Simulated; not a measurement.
Values are calculated unless marked as measured or tabulated.
Species: Cr4+. Configuration: [Ar] 3d2 (the NIST ground configuration). Code: a radial shooting solver on a logarithmic mesh with Libxc functionals. Model: Dirac Kohn-Sham, BLYP, spin-unpolarised, spherical densities, point nucleus; open shells fill j = l - 1/2 first.

Normalised radial functions P(r) = r R(r) (large component), r in bohr:

r	3s1/2
0.002709	0.0711
0.0035	0.0897
0.004557	0.1133
0.005886	0.1411
0.007604	0.1738
0.009822	0.2112
0.01279	0.2535
0.01652	0.2952
0.02134	0.3324
0.02757	0.3567
0.03561	0.3563
0.04637	0.3142
0.0599	0.2173
0.07737	0.0559
0.09995	-0.1624
0.1301	-0.4089
0.1681	-0.5941
0.2172	-0.6275
0.2805	-0.4263
0.3624	0.0149
0.4718	0.5935
0.6095	1.0491
0.7873	1.1970
1.017	1.0026
1.324	0.6154
1.711	0.2778
2.21	0.0863
2.854	0.0168
3.687	0.0018
4.801	0.0001
6.202	0.0000

3s1/2: eigenvalue -132.49 eV, 2 radial nodes at r = 0.0831, 0.360 bohr, <r> = 0.875 bohr, 90 % of the charge inside 1.30 bohr.

Cost: the run behind this needed 0.09 s on one thread (processor not recorded).
